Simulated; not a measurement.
A set of 12 reactions (group exchange), with CCSD(T)/CBS values in kJ/mol:

| reaction | ΔE |
| --- | --- |
| `[CH3][Ge]([CH3])([OH])[OH]` + SiH₄ → `[CH3][Ge]([OH])([OH])[SiH3]` + CH₄ | -15.0 |
| `[SiH3]COCS` + CH₄ → `CCOC[SiH3]` + H₂S | 4.0 |
| `CC#CCCCCC` + `C=CCCCCCC` → `C=CCCCCCCCCCC` + `CC#CC` | 4.5 |
| `[CH3][In]([CH3])[SeH]` + `NC(N)=S` → `[CH3][In]([CH3])[NH2]` + `NC(=S)[SeH]` | 130.6 |
| `[SiH3]C[SiH](Cl)Cl` + `[CH3][GaH][F]` → `[CH3][Ga]([F])[SiH3]` + `C[SiH](Cl)Cl` | -18.1 |
| `C[S][Zr]([F])([F])[F]` + `OCCCO` → `CC(O)CCO` + `[F][Zr]([F])([F])[SH]` | -41.9 |
| `CO[Si](O)(F)Cl` + CH₄ → `CO[Si](C)(O)Cl` + H–F | 140.5 |
| `O=[CH][GaH][SiH3]` + `C=C(C)Cl` → `[SiH3][GaH][Cl]` + `C=C(C)C=O` | -220.1 |
| `C[S][Zr]([F])([F])[F]` + `CCc1ccccc1` → `[F][Zr]([F])([F])[c]1ccccc1` + `CCSC` | 134.7 |
| `O=[CH][GaH][SiH3]` + `N[SiH3]` → `N[SiH2][SiH3]` + `O=[CH][GaH2]` | 26.5 |
| `CC(F)C[SiH3]` + `CSC(C)F` → `CSC(F)[SiH3]` + `CCC(C)F` | 22.6 |
| `[CH3][In]([CH3])[SeH]` + `[CH3][Al]([NH2])[NH2]` → `C[CH2][Al]([NH2])[NH2]` + `[CH3][InH][SeH]` | 48.6 |

Program: an electronic-structure code. Geometries: PBE0-D4/def2-TZVP. ΔE: electronic, gas phase. CCSD(T)/CBS is the MP2 limit (def2-TZVPP, def2-QZVPP) plus CCSD(T) − MP2 in def2-TZVPP, frozen cores. This one scheme is used for every species. DFT in def2-TZVPP. B3LYP here is the variant with VWN-RPA as its local correlation; programs differ in this. def2 core potentials past Kr. For Ga, Ge, In, Se, Zr outer-core shells are correlated without core-valence functions, which leaves a few kJ/mol of doubt a bond. Scalar relativity is left out up to krypton. One conformer a species, not always the lowest. Close contacts that the SMILES don't draw, and that count in the energies: H···Zr 2.64 Å in `C[S][Zr]([F])([F])[F]`.

Q: Give the mean, mean absolute and largest difference (level minus CCSD(T)/CBS, kJ/mol) for: PBE-D4, r2SCAN-D4, PBE0-D4, B3LYP-D4, PBE, PBE0, HF/def2-TZVPP, CCSD(T)/def2-TZVPP, HF/def2-QZVPP, MP2/def2-QZVPP, SCS-MP2/def2-QZVPP, HF/CBS(def2), MP2/CBS(def2), CCSD/CBS(def2). (Estimate.)

A: the program gave:
```
             level  mean  mean absolute  largest
            PBE-D4  -2.0            6.2    -14.8
         r2SCAN-D4   0.8            4.2      9.7
           PBE0-D4  -1.1            5.0     16.4
          B3LYP-D4  -0.4            3.4     -7.6
               PBE  -0.9            6.5    -14.5
              PBE0  -0.1            5.3     17.6
     HF/def2-TZVPP   4.0           12.7     43.6
CCSD(T)/def2-TZVPP   0.1            1.4      3.2
     HF/def2-QZVPP   4.1           12.9     42.1
    MP2/def2-QZVPP   1.3            3.2      7.3
SCS-MP2/def2-QZVPP   1.4            2.8      6.4
      HF/CBS(def2)   4.2           12.9     41.9
     MP2/CBS(def2)   1.2            3.2      6.5
    CCSD/CBS(def2)   0.3            2.0      6.9
```

The largest T1 diagnostic in the set is 0.018, for `[F][Zr]([F])([F])[SH]` (customary mark 0.02).

CCSD(T)/CBS is a level of theory with its own doubt, and the functionals carry their triple-zeta basis error, so these figures describe this set and don't rank the functionals.

Wall times of runs on species here (2 to 36 atoms): PBE-D4/def2-TZVPP single point (43 runs), 0.2 to 8 s each on 2 to 11 threads, plus one NVIDIA H100 GPU for 8 of the runs; B3LYP-D4/def2-TZVPP single point (43 runs), 0.25 to 11 s each on 2 to 11 threads, plus one NVIDIA H100 GPU for 8 of the runs; r2SCAN-D4/def2-TZVPP single point (43 runs), 0.45 to 12 s each on 2 to 11 threads, plus one NVIDIA H100 GPU for 8 of the runs; MP2/def2-QZVPP single point (36 runs), 5.5 to 34 s each on 2 to 11 threads, plus one NVIDIA H100 GPU for 8 of the runs; PBE0-D4/def2-TZVP relaxation (43 runs), 0.6 s to 2.5 min each on 2 to 11 threads, plus one NVIDIA H100 GPU for 8 of the runs; PBE0-D4/def2-TZVP vibrational analysis (33 runs), 1.2 s to 4 min each on 2 to 4 threads, plus one NVIDIA H100 GPU for one of the runs. They ran on various AMD EPYC, Arm Neoverse and Intel Xeon processors (where recorded). Some hosts and some GPUs were shared, so the times are rough. The program was a development build.
